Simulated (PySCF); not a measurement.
Si(F)2(Me)2 (C2H6F2Si), SMILES F[Si](F)(C)C.

Geometry: ωB97X-D3(BJ)/def2-SVP.

Two levels are set side by side: TDDFT-PBE/def2-SVPD (PySCF) and TDDFT-M06-2X/def2-SVPD (PySCF). Vertical, same geometry. The lowest singlet is HOMO→LUMO 100 % with PBE and HOMO→LUMO 96 % with the other functional; states are paired by order. Differences are taken from unrounded values.

```csv
quantity,TDDFT-M06-2X
lowest singlet excitation (eV),8.43
lowest triplet excitation (TDA) (eV),8.26
first bright state (f over 0.05) (eV),8.43
its oscillator strength,0.10
```

Problem. What does TDDFT-PBE give, and how far is it from TDDFT-M06-2X? (Estimate from the structure and the level; the computed values follow.)

Solution. 
| quantity | TDDFT-PBE | TDDFT-PBE minus TDDFT-M06-2X |
|---|---|---|
| lowest singlet excitation (eV) | 7.42 | -1.01 |
| lowest triplet excitation (TDA) (eV) | 7.24 | -1.03 |
| first bright state (f over 0.05) (eV) | 7.42 | -1.01 |
| its oscillator strength | 0.08 | -0.02 |

Functionals without exact exchange tend to place singlet excitations lower, as here. Differences between two approximate levels are no errors against the true value.

Rough cost on one machine, each run with all the roots and properties that it gave: TDDFT-M06-2X against TDDFT-PBE about 10 times.
